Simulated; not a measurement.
Reaction (homolysis of the C–O bond): `FCOCC(F)F` → `[CH2]C(F)F`• + `[O]CF`•

Calculated with an electronic-structure code (gas phase, PBE0-D4/def2-TZVP geometries, no zero-point term in ΔE). CCSD(T)/CBS adds triple-zeta CCSD(T) − MP2 to the extrapolated MP2 energy (def2 sets, frozen cores). No spin–orbit coupling; open shells (•) take unrestricted orbitals. Each species was taken in one conformer, which may not be the lowest.

`FCOCC(F)F`:

Cartesian coordinates in Å:
```
F 0.359 -0.351 -2.529
C -0.288 0.478 -1.637
O 0.523 0.757 -0.566
C 0.683 -0.296 0.359
C -0.212 -0.080 1.555
F 0.052 -1.032 2.483
F -1.517 -0.206 1.197
H -0.489 1.425 -2.141
H -1.211 -0.031 -1.343
H 1.721 -0.297 0.696
H 0.465 -1.272 -0.086
H -0.085 0.906 2.012
```

`[CH2]C(F)F`•:

Z-matrix (Å, degrees):
```
C
F 1 1.362
F 1 1.361 2 107.7
C 1 1.473 2 110.7 3 121.2
H 1 1.100 2 106.8 3 -114.5
H 4 1.081 1 119.5 2 -151.6
H 4 1.081 1 119.4 2 35.8
```

`[O]CF`•:

Cartesian coordinates in Å:
```
O 0.092 0.832 1.006
C -0.022 0.021 -0.008
F 0.827 -1.062 0.005
H -1.060 -0.369 -0.054
H 0.163 0.578 -0.949
```

```csv
species,CCSD(T)/CBS(def2) energy (Eh)
`FCOCC(F)F`,-491.69466
`[CH2]C(F)F`•,-277.41800
`[O]CF`•,-214.13101
```

Problem. Work out ΔE.

Solution. ΔE = (-277.41800) + (-214.13101) − (-491.69466) = 0.14565 Eh = +3.96 eV.

Largest T1 diagnostic among the species: 0.021.

From PBE to PBE0 (25 % exact exchange), in def2-TZVPP and without D4, ΔE moves by +0.04 eV. The D4 term adds +0.13 eV with B3LYP and +0.07 eV with PBE0; it sums over pairs of atoms, weighted by their polarisabilities, and B3LYP, whose exchange is more repulsive, gets the larger term. In def2-TZVPP, CCSD(T) changes the Hartree–Fock value by +1.52 eV (the triples alone add +0.13 eV) and MP2 changes it by +1.91 eV; breaking electron pairs costs correlation energy, which Hartree–Fock lacks.

B3LYP here is the variant with VWN-RPA as its local correlation; programs differ in this.

Wall times of runs on species here (5 to 12 atoms): PBE0-D4/def2-TZVPP single point (3 runs), 1.7 to 2.5 s each on 2 threads, plus one NVIDIA H100 GPU for one of the runs; CCSD(T)/def2-TZVPP single point (3 runs), 2.5 to 5.5 s each on one NVIDIA H100 GPU, with 2 threads; PBE0-D4/def2-TZVP relaxation (3 runs), 12 to 15 s each on 2 threads, plus one NVIDIA H100 GPU for one of the runs; PBE0-D4/def2-TZVP vibrational analysis (2 runs), 21 to 71 s each on 2 threads. The processor was AMD EPYC 7R13 (where recorded). Some hosts and some GPUs were shared, so the times are rough. The program was a development build.
